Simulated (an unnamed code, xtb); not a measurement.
Breaking the O3–H4 bond in FHOPb (SMILES [OH][Pb][F]) (multiplicity 1 held, fragments rigid). Energies count from the point at 0.966 Å.
Geometry at that point (charge 0, multiplicity 1):
```csv
atom,x (Å),y (Å),z (Å)
Pb,0.1198,0.0251,0.2337
F,-0.2989,1.3526,-1.3024
O,-0.7528,-1.6071,-0.7309
H,-1.1147,-1.3712,-1.5949
```

R- and RO- levels are restricted; in cc, def2 and unpolarised 6-31G sets they are followed outwards from rest. U- levels take the lowest unrestricted solution at each point, which mixes spins at long bonds. Levels need not reach the same state.

Frozen-core correlation. Filled d and f shells under p-block atoms count as core.

Programs: unnamed code; xtb for the GFN methods. Each number belongs to the level named beside it. In def2 rows elements past Kr take small-core potentials, without spin–orbit coupling. The GFN methods have no spin term and hold the electronic entropy of 300 K.

### Question
One of these levels gives 4.578 eV for the energy at R = 3.091 Å. Which?
A. U-MP2/def2-SVP
B. R-CCSD(T)/def2-SVP
C. U-HF/def2-SVP
D. GFN2-xTB

### Answer
B, R-CCSD(T)/def2-SVP. The others give 6.304 (GFN2-xTB), 3.784 (U-HF/def2-SVP), 5.293 (U-MP2/def2-SVP). At this bond length restricted coupled cluster breaks down (largest double amplitude 0.70) and R-CCSD(T) falls below U-CCSD(T) in the same basis, so 4.578 eV reflects a failure of the method and is not the bond's true energy.

Doubts at one or more of the structures used: a spin-contaminated determinant (U-HF/def2-SVP, U-MP2/def2-SVP); other coupled-cluster roots lie near (R-CCSD(T)/def2-SVP); T1 above 0.05 (R-CCSD(T)/def2-SVP); a restricted determinant that unrestricted orbitals would lower (R-CCSD(T)/def2-SVP).
